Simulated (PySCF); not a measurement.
**Ionisation energy of U⁸³⁺ by level of theory**

U⁸³⁺ [He] 2s2 2p5 (2P) → U⁸⁴⁺ [He] 2s2 2p4 (3P), as a difference of total energies. Computed with PySCF 2.14 in an even-tempered Gaussian basis (18 s from 70 bohr⁻², ratio 2.2; 13 p from 91 bohr⁻², ratio 2.2; 5 d from 350 bohr⁻², ratio 2.4; 5 f from 520 bohr⁻², ratio 2.4; 4 g from 780 bohr⁻², ratio 2.4), with the spin-free X2C one-electron Hamiltonian (Gaussian nucleus). Correlated levels: nothing frozen; virtual orbitals above 40 to 60 times the deepest correlated orbital energy dropped. The calculations carry no spin-orbit coupling.

```
                 method  ionisation energy (eV)
                    UHF                 26845.9
                    LDA                 26836.4
                    PBE                 26844.1
                   PBE0                 26845.1
                 r2SCAN                 26852.3
                   MN15                 26852.9
                 M06-2X                 26845.2
    MP2 (all electrons)                 26848.0
SCS-MP2 (all electrons)                 26847.9
```

Question: How much does correlation contribute at MP2 (all electrons)?

Answer: 26848.0 − (26845.9) = 2.1 eV, measured against UHF.

Spin-orbit coupling is strong in these open shells (close to jj coupling). The scalar numbers leave it out and a first-order estimate fails, so it can dominate the gap to the real levels.

For this ion Breit and QED terms and the two-electron picture change, all absent here, outweigh the differences among the correlated methods.

For comparison: 25680 ± 190 eV (theoretical estimate listed by NIST; NIST Atomic Spectra Database, ionization energies).
